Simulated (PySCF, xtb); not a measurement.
In(H)2(Cl)(SH2) (ClH4InS), SMILES S.[Cl][InH2] (of its parts, which are bonded in the computed structure), neutral, multiplicity 1.

Harmonic wavenumbers (cm⁻¹) from GFN2-xTB (xtb) at its own minimum, in rising order: 82, 83, 166, 240, 302, 349, 369, 387, 473, 610, 1116, 1585, 1644, 2394, 2399.

### Question
What does B3LYP-D3(BJ)/def2-SVP in PySCF give at its own minimum? (Estimate from the structure and the level; the computed values follow.)

### Answer
96, 138, 143, 267, 318, 403, 428, 450, 561, 594, 1192, 1798, 1814, 2610, 2683. Paired by order, the mean absolute difference is 91 cm⁻¹ and the zero-point energies are 17.4 and 19.3 kcal/mol.
